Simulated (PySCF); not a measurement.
## What settings do to a single point of TlF

The sound run of TlF (singlet) uses PySCF 2.14.0, RKS PBE0, Tl def2-SVP with ECP60, F def2-SVP; non-relativistic Hamiltonian with scalar-relativistic core potentials where named; density fitting; no spin-orbit coupling, grid (50, 194), threshold 1e-8 Eh and 55 cycles, at the relaxed geometry:

```xyz
2

Tl    0.0000    0.0000   -0.1332
F     0.0000    0.0000    1.9613
```

There Tl1 has a Mulliken charge of 0.50 e and the dipole about the centre of mass is 3.66 D. Each run below changes one thing and starts from free metal ions and neutral atoms unless it says otherwise; with 55 cycles, smearing, a level shift and second-order steps follow where DIIS fails, and their cycles count. Energy shifts count from the sound run.

| change | outcome | cycles | energy shift (eV) | largest force component (eV/Å) | charge on Tl1 (e) | dipole about the centre of mass (D) |
| --- | --- | --- | --- | --- | --- | --- |
| threshold 1e-06 | converged | 9 | 0.0000 | 0.00 | 0.50 | 3.66 |

**Question.** One further run converged with energy shift (eV) -0.0291, largest force component (eV/Å) 0.35, charge on Tl1 (e) 0.50, dipole about the centre of mass (D) 3.67. Which change was it?
A. start from the bare core Hamiltonian, limit 70 cycles
B. all coordinates × 0.94
C. grid (40, 110)

**Answer.** C.

**Question.** And the other changes listed?

**Answer.** 
```csv
change,outcome,cycles,energy shift (eV),largest force component (eV/Å),charge on Tl1 (e),dipole about the centre of mass (D)
"start from the bare core Hamiltonian, limit 70 cycles",converged,13,0.0000,0.00,0.50,3.66
all coordinates × 0.94,converged,10,0.16,2.82,0.49,2.86
```

Forces carry noise of the integration grid, about 0.01 to 0.03 eV/Å.

Cost: 6 timed runs behind this (inputs of 2 atoms) needed 0.3 to 0.7 s of wall time each (median 0.4 s), on 2 threads of Arm Neoverse V2. The hosts were shared, so the times are rough.
